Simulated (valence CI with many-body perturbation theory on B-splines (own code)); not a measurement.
The numbers below are computed, except where a source is named.
Sensitivity of CI+MBPT for Lv LXXXV

Level of theory: configuration interaction combined with many-body perturbation theory (CI+MBPT): four valence electrons over a frozen Dirac-Fock core [Ar] 3d10, a basis of 6 s, 6 p, 5 d, 3 f, 1 g functions for each j, with the one-electron correlation potential Σ1, the two-electron term Σ2, the three-electron term Σ3, Breit, model QED; selected CI, second order for the rest, scaled by the run's own slope (own B-spline code, finite nucleus).

The last digits are not significant, and no measured levels were compared; by estimate large intervals hold to a few tenths of a per cent, small ones and those within an open d or f shell to about a per cent. The start configuration was taken from a lighter ion of the sequence.

The reference run has the lowest level (4s^2 4p1/2^2) J=0 and an ionisation energy of 8533.85 eV. Its largest variational space holds 9993 state functions.

Levels are named by their leading jj configuration (3d3/2^4 stands for four electrons in 3d with j = 3/2), which in mixed levels can hold well under half, so a name can repeat and another be missing.

| Level | Reference (cm⁻¹) | Shift (cm⁻¹) |
| --- | --- | --- |
| (4s^2 4p1/2 4p3/2) J=1 | 9487360 | +953 |
| (4s^2 4p1/2 4p3/2) J=2 | 9543070 | +954 |
| (4s 4p1/2^2 4p3/2) J=2 | 11257400 | +577 |
| (4s 4p1/2^2 4p3/2) J=1 | 11460100 | +617 |
| (4s^2 4p1/2 4d3/2) J=2 | 11993600 | +1496 |
| (4s^2 4p1/2 4d3/2) J=1 | 12290200 | +1457 |
| (4s^2 4p1/2 4d5/2) J=2 | 13782900 | +2278 |
| (4s 4p1/2^2 4d3/2) J=1 | 13783400 | +1113 |
| (4s^2 4p1/2 4d5/2) J=3 | 13805500 | +2285 |
| (4s 4p1/2^2 4d3/2) J=2 | 13849100 | +1117 |
| (4s 4p1/2^2 4d5/2) J=3 | 15534900 | +1912 |
| (4s 4p1/2^2 4d5/2) J=2 | 15656300 | +1903 |

The ionisation energy moves by +0.42 eV.

(1) Which of these changes was made?
A. scale of Σ1 1 → 0; scale of Σ2 1 → 0; three-electron term on → off; selection threshold (hartree) 2e-08 → 1e-06
B. core polarisation of operators on → off
C. shift of the energy in Σ1 (hartree) 0 → 43.022

Results:

(1) C. shift of the energy in Σ1 (hartree) 0 → 43.022.

Timing: 4 timed runs behind this took 24 to 27 s of wall time each, on one thread of Arm Neoverse V1. The hosts were shared with other jobs.
